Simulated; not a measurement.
Bond length: PBE against B3LYP (VWN5) for 8 species with O–H bonds (Å; each level at its own relaxed geometries; where no basis is named, def2-TZVP; DFT functionals carry a dispersion term only where D3 is named).

```csv
species,quantity,PBE,B3LYP (VWN5),PBE − B3LYP (VWN5)
"Al2H2O3, [OH][Al]1[O][AlH][O]1 (Cs), singlet",mean O–H bond,0.967,0.958,+0.009
"H8O3Si3 (SMILES O[SiH](O)[Si@H](O)[SiH3]), singlet",mean O–H bond,0.972,0.962,+0.009
"SiCl3(OH), singlet",mean O–H bond,0.971,0.962,+0.009
"GaF(OH)2, singlet",mean O–H bond,0.973,0.964,+0.009
"H6O3Si2 (SMILES O[Si](O)(O)[SiH3]), singlet",mean O–H bond,0.971,0.962,+0.009
"H8O2Si3 (SMILES O[Si](O)([SiH3])[SiH3]), singlet",mean O–H bond,0.971,0.962,+0.009
"H4O3Si2 (SMILES O[SiH]1O[SiH2]O1), singlet",mean O–H bond,0.969,0.960,+0.009
"Cl2H4O2Si2 (SMILES O[Si@H](Cl)[Si@H](O)Cl), singlet",mean O–H bond,0.973,0.963,+0.010
```

Over these rows PBE lies above B3LYP (VWN5) in 8 and below it in 0. Mean signed difference +0.009 Å (median +0.009), mean absolute 0.009 Å. Range: +0.009 (Al2H2O3, [OH][Al]1[O][AlH][O]1 (Cs), singlet) to +0.010 (Cl2H4O2Si2 (SMILES O[Si@H](Cl)[Si@H](O)Cl), singlet); nearest: Al2H2O3, [OH][Al]1[O][AlH][O]1 (Cs), singlet; H8O3Si3 (SMILES O[SiH](O)[Si@H](O)[SiH3]), singlet; SiCl3(OH), singlet; GaF(OH)2, singlet; H6O3Si2 (SMILES O[Si](O)(O)[SiH3]), singlet; H8O2Si3 (SMILES O[Si](O)([SiH3])[SiH3]), singlet; H4O3Si2 (SMILES O[SiH]1O[SiH2]O1), singlet.

B3LYP (VWN5) is itself an approximate functional, so these are differences between two approximations. How the rows were picked: each rests on the lowest structure that B3LYP (VWN5) found for a species, here main-group singlets alone whose bonds of this kind lie within 0.06 Å of each other, and only if it has the bonds drawn (isomer and cluster sets apart). 16 such values of this class stand on points that pass the checks (modes over 15 cm⁻¹, clear bonding, no singlet with degenerate open orbitals and, where defined, T1 under 0.022 for singlets or 0.03 for open shells and <S²> within 0.1 of the pure value); species with a large T1 in CCSD(T) are not taken. For 14 of them PBE reaches like points (same bonds, angles within 12°, torsions within 30°, angle sums at three-coordinate atoms within 8°) that pass too; the other 2 are left out, so the spread may be understated. These 8, one a species, are a random draw from those not tabulated elsewhere. Differences are taken before rounding.
